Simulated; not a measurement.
The numbers below are computed, except where a source is named.
Valence configurations of Hs I (all share [Rn]). Code: a radial shooting solver on a logarithmic mesh with Libxc functionals. Model: non-relativistic Kohn-Sham, r2SCAN, spin-polarised, spherical densities, point nucleus; open shells are filled with parallel spins first (spin-orbit coupling, left out, can overturn this in heavy ions); meta-GGA in the generalised Kohn-Sham scheme; relativity is left out, which matters for an element this heavy. Energies are relative to 5f14 6d6 7s2; eigenvalues in eV for spin up.

valence,E (eV),moment (Bohr magnetons),e(5f),e(6d),e(7p),e(7s)
5f14 6d7 7s1,-2.518,4,-58.244,-7.099,-,-4.289
5f14 6d6 7s2,0.000,4,-61.629,-9.790,-,-5.084
5f14 6d7 7p1,0.569,4,-59.616,-8.370,-1.831,-
5f14 6d6 7s1.5 7p0.5,1.188,5,-62.151,-10.317,-2.054,-5.743
5f14 6d6 7s1 7p1,1.819,6,-62.514,-10.699,-2.486,-6.233
5f14 6d5.5 7s2 7p0.5,2.822,5,-63.864,-11.656,-2.225,-6.079
5f14 6d6 7p2,5.516,6,-63.665,-11.725,-3.021,-
5f14 6d5 7s2 7p1,5.887,6,-66.050,-13.448,-2.895,-7.004
5f14 6d4 7s2 7p2,17.340,6,-70.474,-16.364,-4.020,-8.526
5f13 6d7 7s1.5 7p0.5,57.933,5,-69.276,-11.196,-2.032,-5.735

NIST lists [Rn] 5f14 6d6 7s2 as the ground configuration; this level of theory puts 5f14 6d7 7s1 lower, by 2.518 eV. The energies are those of spherical high-spin densities, not of single terms. Relativity is left out, which favours d and f over s occupation in heavy atoms.

Time and hardware: 10 timed runs behind this needed 0.45 to 0.5 s of wall time each (median 0.49 s), on one thread (processor not recorded).
